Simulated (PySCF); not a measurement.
Multinuclear NMR of C7H15NO2

Molfile (atoms numbered from 1):
```
C7H15NO2
     RDKit          3D

 25 24  0  0  0  0  0  0  0  0999 V2000
    3.0039    1.2662   -0.2559 C   0  0  0  0  0  0  0  0  0  0  0  0
    1.8368    0.4245   -0.2668 N   0  0  0  0  0  0  0  0  0  0  0  0
    1.4494   -0.3204    0.7828 C   0  0  0  0  0  0  0  0  0  0  0  0
    2.0368   -0.3762    1.8435 O   0  0  0  0  0  0  0  0  0  0  0  0
    0.1866   -1.1460    0.4884 C   0  0  2  0  0  0  0  0  0  0  0  0
    0.6094   -2.4904   -0.1009 C   0  0  0  0  0  0  0  0  0  0  0  0
   -0.6531   -0.4971   -0.4478 O   0  0  0  0  0  0  0  0  0  0  0  0
   -1.4472    0.5587    0.0853 C   0  0  0  0  0  0  0  0  0  0  0  0
   -1.7448    1.5211   -1.0608 C   0  0  0  0  0  0  0  0  0  0  0  0
   -2.7415    0.0152    0.6921 C   0  0  0  0  0  0  0  0  0  0  0  0
    3.4802    1.1456    0.7161 H   0  0  0  0  0  0  0  0  0  0  0  0
    3.7023    0.9692   -1.0409 H   0  0  0  0  0  0  0  0  0  0  0  0
    2.7308    2.3142   -0.3984 H   0  0  0  0  0  0  0  0  0  0  0  0
    1.2491    0.4035   -1.0882 H   0  0  0  0  0  0  0  0  0  0  0  0
   -0.3349   -1.3145    1.4401 H   0  0  0  0  0  0  0  0  0  0  0  0
    1.2891   -2.9903    0.5834 H   0  0  0  0  0  0  0  0  0  0  0  0
   -0.2660   -3.1137   -0.2632 H   0  0  0  0  0  0  0  0  0  0  0  0
    1.1074   -2.3337   -1.0545 H   0  0  0  0  0  0  0  0  0  0  0  0
   -0.8728    1.0844    0.8642 H   0  0  0  0  0  0  0  0  0  0  0  0
   -2.2479    0.9865   -1.8620 H   0  0  0  0  0  0  0  0  0  0  0  0
   -2.3833    2.3279   -0.7131 H   0  0  0  0  0  0  0  0  0  0  0  0
   -0.8236    1.9456   -1.4518 H   0  0  0  0  0  0  0  0  0  0  0  0
   -2.5261   -0.6819    1.4983 H   0  0  0  0  0  0  0  0  0  0  0  0
   -3.3137   -0.5051   -0.0721 H   0  0  0  0  0  0  0  0  0  0  0  0
   -3.3379    0.8307    1.0912 H   0  0  0  0  0  0  0  0  0  0  0  0
  1  2  1  0
  2  3  1  0
  3  4  2  0
  3  5  1  0
  5  6  1  0
  5  7  1  0
  7  8  1  0
  8  9  1  0
  8 10  1  0
  1 11  1  0
  1 12  1  0
  1 13  1  0
  2 14  1  0
  5 15  1  1
  6 16  1  0
  6 17  1  0
  6 18  1  0
  8 19  1  0
  9 20  1  0
  9 21  1  0
  9 22  1  0
 10 23  1  0
 10 24  1  0
 10 25  1  0
M  END
```

Method: σ from GIAO-PBE0/pcSseg-1, geometry: GFN2-xTB, in PySCF (no relativistic terms, rapidly exchanging positions averaged, one computed conformer, gas phase).

Problem. Where does ¹⁵N resonate?

Solution. 
| atoms | environment | σ (ppm) | δ (ppm) |
| --- | --- | --- | --- |
| N2 | amide-type nitrogen | 155.3 | -291.2 |

Shieldings were converted by a linear fit to measured shifts: ¹⁵N: δ = -148.07 − 0.921σ (rms 6.3 ppm, 71 shifts vs CH3NO2, solution or neat liquid). Occasional misses reach two or three times the rms, and more in compound classes unlike the fitted ones.

On a 600 MHz spectrometer ¹⁵N resonates near 60.8 MHz, so 1 ppm is 60.8 Hz.

Problem. Where does ¹⁷O resonate?

Solution. 
```tsv
atoms	environment	σ (ppm)	δ (ppm)
O4	amide-type carbonyl oxygen	-57.4	319.0
O7	ether oxygen	244.8	43.7
```

Shieldings were converted by a linear fit to measured shifts: ¹⁷O: δ = 266.70 − 0.911σ (rms 10.7 ppm, 155 shifts, 12.2 ppm with the 3 outliers that the fit left out vs liquid water, solution or neat liquid). Occasional misses reach two or three times the rms, and more in compound classes unlike the fitted ones.

On a 500 MHz spectrometer ¹⁷O resonates near 67.8 MHz, so 1 ppm is 67.8 Hz.

Hydrogen bonding in solution shields acid and N–H amide carbonyl oxygens by tens of ppm.

Run time: the PBE0/pcSseg-1 NMR shielding run behind this (25 atoms in its input) took 46 s on one thread (processor not recorded).
